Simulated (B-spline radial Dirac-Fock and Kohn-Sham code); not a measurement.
**Elastic and transport cross sections of seaborgium for electrons**

These are calculated numbers from a radial atomic solver; the model is relativistic (Dirac) partial waves in the static field of the Dirac-Fock atom with Furness-McCarthy exchange, without polarisation or absorption potentials. σ_tr1 and σ_tr2 weight the cross section with 1 − P₁ and 1 − P₂ of cos θ; "backward" is the share scattered beyond 90°.

| energy (eV) | σ (a₀²) | σ_tr1 (a₀²) | σ_tr2 (a₀²) | σ/σ_tr1 | backward (%) |
| --- | --- | --- | --- | --- | --- |
| 54600 | 1.56 | 0.0207 | 0.0391 | 75.2 | 0.32 |
| 72500 | 1.33 | 0.0137 | 0.0266 | 96.7 | 0.24 |
| 92200 | 1.16 | 0.00967 | 0.0192 | 120 | 0.19 |
| 97900 | 1.12 | 0.00886 | 0.0177 | 127 | 0.18 |
| 100000 | ? | ? | ? | ? | ? |
| 103000 | 1.09 | 0.00823 | 0.0165 | 133 | 0.17 |
| 132000 | 0.957 | 0.00574 | 0.0118 | 167 | 0.13 |
| 148000 | 0.902 | 0.00487 | 0.0101 | 185 | 0.11 |
| 200000 | 0.780 | 0.00315 | 0.00670 | 248 | 0.077 |
| 300000 | 0.657 | 0.00176 | 0.00386 | 373 | 0.046 |

Task: Fill in the row for 100 keV.

Result: σ = 1.11 a₀², σ_tr1 = 0.00859 a₀², σ_tr2 = 0.0172 a₀², σ/σ_tr1 = 129, backward 0.17 %. The ratio σ/σ_tr1 is roughly the number of elastic collisions that randomise the direction.
